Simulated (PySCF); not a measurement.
H3Si2, charge +1, singlet, geometry from GFN2-xTB (a state made from the parent by changing its charge); PySCF with CCSD/STO-3G.

Starting point, a job that works:

PySCF was given this input:
```python
from pyscf import gto, scf, cc

mol = gto.Mole()
mol.atom = '''
Si
Si 1 2.308417
H  1 1.497145 2 100.544499
H  2 1.482704 1 151.433716 3 -3.108808
H  2 1.471482 4 99.916763 1 -179.755407
'''
mol.basis = 'sto-3g'
mol.charge = 1
mol.spin = 0
mol.verbose = 5
mol.build()

mf = scf.RHF(mol)
mf.kernel()

mycc = cc.CCSD(mf)
mycc.kernel()
print('E(CCSD) = %.10f' % mycc.e_tot)
mf.analyze()
```

It converges to -572.76258 Eh.

Edit:
```diff
 H  1 1.497145 2 100.544499
-H  2 1.482704 1 151.433716 3 -3.108808
+H  2 1.482704 2 151.433716 3 -3.108808
 H  2 1.471482 4 99.916763 1 -179.755407
```

Q: What does the program do after this edit?

A: Row 4 names one atom for both the bond and the angle. The program stops before any SCF cycle: `numpy.linalg.LinAlgError: A singular matrix detected: slice(s) [0] are singular.`.

Edit:
```diff
 mol.spin = 0
+mol.max_memory = 4
 mol.build()
```

Q: What happens when this is run?

A: max_memory was typed in GB, but PySCF reads MB. The program accepts it and gives the same energy as the correct input, -572.76258 Eh, so here the slip does no harm.
